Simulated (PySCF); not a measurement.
Species: C4H7NSi.
Bonds: C1–N2 (double), N2–Si3, Si3–C4, C4–C5 (triple), C5–C6. Hydrogens: H7, H8 on C1; H9, H10 on Si3; H11, H12, H13 on C6.

Method: PBE0-D3(BJ)/def2-SVP geometry optimisation, gas phase (PySCF); density fitting, grid level 1; the optimiser is geomeTRIC in internal coordinates, started from a GFN2-xTB structure with every atom displaced at random (about 0.01 Å).

Step 0: E = -13610.8952 eV
```
atom  x, y, z in Å  |  force x, y, z in eV/Å
C1     -2.5411   -0.5289   -0.8211   -0.753   0.717   0.214
N2     -2.5222    0.3665    0.0582   -0.258  -0.101  -0.058
Si3    -1.2479    1.0715    0.9668    1.479  -0.567   0.026
C4      0.4980    0.4224    0.6068   -5.473   2.187   1.252
C5      1.5373   -0.0530    0.3196    3.902  -1.480  -0.897
C6      2.8409   -0.5812    0.0108   -0.164  -0.223   0.220
H7     -1.6816   -1.0416   -1.2195    0.966  -0.568  -0.293
H8     -3.5058   -0.7722   -1.2636   -0.443  -0.420  -0.357
H9     -1.2984    2.4983    0.6457    0.049   0.507   0.047
H10    -1.5899    0.7663    2.3703    0.052   0.110   0.283
H11     3.3179   -0.9562    0.9285    0.106  -0.099  -0.074
H12     3.4759    0.1900   -0.4236    0.277   0.204  -0.193
H13     2.7217   -1.3994   -0.7036    0.260  -0.266  -0.170
```

Step 1: E = -13611.1288 eV
```
atom  x, y, z in Å  |  force x, y, z in eV/Å
C1     -2.4693   -0.5266   -0.8248    0.246   0.030  -0.039
N2     -2.5398    0.3692    0.0575   -0.181   0.045   0.055
Si3    -1.2693    1.1074    1.0041    0.295  -0.284  -0.246
C4      0.3937    0.4224    0.5834    0.051   0.028   0.059
C5      1.4817   -0.0593    0.2993   -0.392   0.196   0.108
C6      2.7858   -0.6042   -0.0134    0.058   0.004  -0.032
H7     -1.5225   -1.0113   -1.1671   -0.111   0.084   0.105
H8     -3.3866   -0.8753   -1.3313   -0.055  -0.065  -0.040
H9     -1.3063    2.5686    0.7223    0.012   0.002   0.033
H10    -1.5781    0.8397    2.4353    0.011   0.033   0.010
H11     3.2747   -0.9841    0.8970    0.031  -0.018  -0.016
H12     3.4343    0.1698   -0.4543    0.012  -0.039   0.006
H13     2.7065   -1.4338   -0.7326    0.023  -0.015  -0.003
```

Step 2: E = -13611.1366 eV
```
atom  x, y, z in Å  |  force x, y, z in eV/Å
C1     -2.4517   -0.5193   -0.8244    0.336  -0.087   0.061
N2     -2.5506    0.3752    0.0555   -0.335   0.122   0.052
Si3    -1.2723    1.1032    0.9989    0.058  -0.047  -0.052
C4      0.3814    0.4289    0.5886    0.051  -0.014   0.014
C5      1.4659   -0.0527    0.3025   -0.005   0.012  -0.003
C6      2.7678   -0.6070   -0.0206   -0.011   0.012   0.003
H7     -1.4774   -0.9743   -1.1106   -0.080  -0.068  -0.113
H8     -3.3439   -0.9086   -1.3511    0.001   0.046   0.011
H9     -1.3026    2.5661    0.7267   -0.001   0.015   0.017
H10    -1.5785    0.8410    2.4318   -0.004   0.017   0.013
H11     3.2637   -0.9953    0.8827   -0.001  -0.006  -0.002
H12     3.4225    0.1600   -0.4632   -0.001  -0.003  -0.003
H13     2.6806   -1.4346   -0.7415   -0.007   0.000   0.002
```

Q: Estimate the geometry and energy of step 3. (The exact step hangs on the optimiser's Hessian estimate; all steps are aligned on step 2, rigid shifts and turns removed.)

A: E = -13611.1401 eV, largest force 0.276 eV/Å
```
atom  x, y, z in Å  |  force x, y, z in eV/Å
C1     -2.4230   -0.5197   -0.8176   -0.194  -0.123  -0.108
N2     -2.5579    0.3758    0.0579   -0.040   0.022   0.004
Si3    -1.2750    1.1020    0.9981   -0.048   0.128   0.120
C4      0.3753    0.4365    0.5976    0.021  -0.022  -0.006
C5      1.4570   -0.0449    0.3091    0.242  -0.109  -0.078
C6      2.7552   -0.6073   -0.0239   -0.046   0.010   0.024
H7     -1.4604   -0.9828   -1.1175    0.109   0.034   0.034
H8     -3.3123   -0.9094   -1.3509    0.026   0.009  -0.002
H9     -1.3033    2.5664    0.7314   -0.010   0.016  -0.001
H10    -1.5802    0.8489    2.4334   -0.011   0.003   0.010
H11     3.2579   -1.0012    0.8734   -0.020   0.004   0.007
H12     3.4137    0.1528   -0.4714   -0.008   0.021  -0.009
H13     2.6579   -1.4346   -0.7443   -0.020   0.009   0.004
```

The energy changes by -0.0035 eV. The first-order estimate −F·Δx gives -0.0132 eV and the mean of the old and new forces, exact on a quadratic surface, -0.0032 eV. The step makes an angle of 67° with the force vector and moves no atom by more than 0.032 Å.

What follows is the cost of the whole optimisation. On one thread of an Arm Neoverse V2, shared host with 96 logical CPUs at a one-minute load of 48, this took 36 s of wall time and 0.51 GiB of memory at its peak.
